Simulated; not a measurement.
```yaml
crystal:
  periodic: [false, false, false]
  atoms:
    - {symbol: C, position_ang: [3.094224, -1.078456, -0.847330]}
    - {symbol: C, position_ang: [1.982027, -0.690789, -0.542796]}
    - {symbol: Zr, position_ang: [0.000009, -0.000354, -0.000024]}
    - {symbol: C, position_ang: [-1.298716, -0.096816, -1.733146]}
    - {symbol: C, position_ang: [-2.027434, -0.150281, -2.705820]}
    - {symbol: C, position_ang: [0.115680, 2.047056, 0.703165]}
    - {symbol: C, position_ang: [-0.798971, -1.210453, 1.872704]}
    - {symbol: C, position_ang: [-0.798971, -1.260453, 1.572704]}
    - {symbol: C, position_ang: [-1.247163, -1.967108, 2.455744]}
    - {symbol: H, position_ang: [4.070074, -1.418779, -1.114510]}
    - {symbol: H, position_ang: [-2.666798, -0.197121, -3.559337]}
    - {symbol: H, position_ang: [0.236890, 4.204378, 1.443425]}
    - {symbol: H, position_ang: [-1.640202, -2.587418, 3.230480]}
basis:
  gaussian: {orbitals: def2-TZVPD, fitting: {mean_field: cc-pVTZ-jkfit}}
hamiltonian: {xc: {name: revPBE0}, dispersion: d3bj}
```

```sh
$ dft run in.yaml --threads 2 --pin off --events-out ev --progress --plain --max-ram 22528MiB --backend cuda --devices 0, --max-vram 18GiB
```

How does the program answer? (Best estimate.)

Computed: The input was rejected before any iteration.
```
Functional definition: revPBE0
Error: <dir> the basis set cc-pVTZ-JKFIT has no functions for Zr
```
